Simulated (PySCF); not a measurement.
A GIAO shielding run with PySCF (density fitting, scalar relativity only through the core potential, gas phase) on `[O]=[W](=[O])([Br])[Br]`, Br₂O₂W:

```
{"job": {"kind": "nmr", "xc": "PBE0", "basis": {"default": "pcSseg-1", "W": "def2-TZVP"}}, "charge": 0, "multiplicity": 1}
W      0.089736    -0.004132     0.075094
O     -0.033341    -0.142788     1.757167
O      1.743537    -0.010636    -0.284724
Br    -0.869537     2.097614    -0.619703
Br    -0.930396    -1.940059    -0.927834
```

Hardware: 1 thread of an Arm Neoverse V1, shared host. The job also computes population analyses, field gradients.

(1) How large is the calculation?

(2) How long does it take?

(3) And these other runs on the same molecule and hardware: GIAO shielding at KT2/pcSseg-1 (def2-TZVP on W)?

## Answers

(1) 100 electrons, 156 basis functions and 981 auxiliary functions.

(2) 18 s of wall time, with 15 SCF cycles and 6 response iterations. Times on a shared host scatter by some tens of per cent.

(3) KT2/pcSseg-1 (def2-TZVP on W): 156 functions, 24 s.
